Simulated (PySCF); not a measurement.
Molecule: trimethyl phosphate, C₃H₉O₄P.

Mapped SMILES: `[CH3:1][O:2][P:3](=[O:4])([O:5][CH3:6])[O:7][CH3:8]`. Each H is labelled by its parent atom.

Geometry PBE0-D3(BJ)/def2-SVP throughout; GIAO in PySCF, gas phase, one conformer, non-relativistic; equivalent atoms averaged; basis pcSseg-1.

For orientation, B3LYP gives these shifts δ (against TMS, H2O, H3PO4 at the same level): C1/C6/C8 53.8, O4 128.2, O2/O5/O7 80.5, P3 -0.9, H(C1)/H(C6)/H(C8) 3.70 ppm.

A run gave: C1/C6/C8 53.1, O4 123.5, O2/O5/O7 74.5, P3 -0.7, H(C1)/H(C6)/H(C8) 3.67 ppm (shifts δ (against TMS, H2O, H3PO4 at the same level)).

Q: Which functional was used in that run?
A. LDA
B. B97-2
C. WP04
D. BHandHLYP
E. PBE0

A: B. O4 tells them apart best: B97-2 gives 123.5, LDA gives 152.0, BHandHLYP gives 116.4, PBE0 gives 128.4, WP04 gives 117.5 ppm.

Timing: 6 timed runs behind this (inputs of 17 atoms) needed 19 to 24 s of wall time each (median 20 s), on one thread of Arm Neoverse V2. The hosts were shared with other jobs, which can slow a run.
